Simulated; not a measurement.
## Abstraction of H: C2H3ClGe + C2H7Si2 → GeH2(CC)Cl + C2H8Si2

Gas-phase species: C2H3ClGe `C#[C][GeH2][Cl]`, singlet; C2H7Si2 `[SiH2]/C=C/[SiH3]`, doublet; GeH2(CC)Cl, doublet; C2H8Si2 `[SiH3]/C=C/[SiH3]`, singlet. A radical takes H: the energy is the difference in strength between the C–H bond broken and the Si–H bond made.

Shapes, held fixed at every level: PBE0-D4/def2-TZVP. Flexible molecules stand in one conformer, not always the lowest. Programs: an electronic-structure code. The zero-point and thermal change to 298 K, harmonic and unscaled (PBE0-D4/def2-TZVP), is -4.6 kJ/mol.

**Question.** Estimate ΔH(298 K) of this reaction.

**Answer.** B2PLYP/def2-TZVPP gives ΔH(298 K) = +187.3 kJ/mol; the levels span +132.2 to +192.7. The median of the levels is +185.1. No measured value is set beside it here. Spin contamination: C2H7Si2 (⟨S²⟩ up to 0.91), GeH2(CC)Cl (⟨S²⟩ up to 1.16). Open shells run unrestricted. Relativity is left out for Ge. Outer-core shells of Ge are correlated, in sets that cover them unevenly. Core time is wall time times threads, on shared x86 and Arm servers, and rough.

```
               level                    kind  ΔH(298 K) (kJ/mol) core time (sum over the molecules)
         HF/def2-SVP            Hartree–Fock              +132.2                                  –
       HF/def2-TZVPP            Hartree–Fock              +133.2                                  –
r2SCAN-D4/def2-TZVPP                meta-GGA              +186.1                               84 s
 B3LYP-D4/def2-TZVPP           global hybrid              +190.4                               79 s
 BHLYP-D4/def2-TZVPP           global hybrid              +183.4                               81 s
  PBE0-D4/def2-TZVPP           global hybrid              +192.7                               62 s
  wB97X-V/def2-TZVPP  range-separated hybrid              +184.2                            3.4 min
   B2PLYP/def2-TZVPP           double hybrid              +187.3                              2 min
```

Timing: 36 timed runs behind this (inputs of 6 to 12 atoms) took 1.4 s to 18 min of wall time each (median 7.5 s), on 2 to 4 threads of various AMD EPYC and Arm Neoverse processors (where recorded), plus one NVIDIA H100 GPU for 2 of the runs. For example: PBE0-D4/def2-TZVPP single point (4 runs), 1.4 to 8 s each on 2 to 4 threads; PBE0-D4/def2-TZVP vibrational analysis (4 runs), 50 s to 2 min each on 2 to 4 threads, plus one NVIDIA H100 GPU for one of the runs. The times give a sense of scale, and aren't a controlled comparison. Some hosts and some GPUs were shared, and the program was a development build.
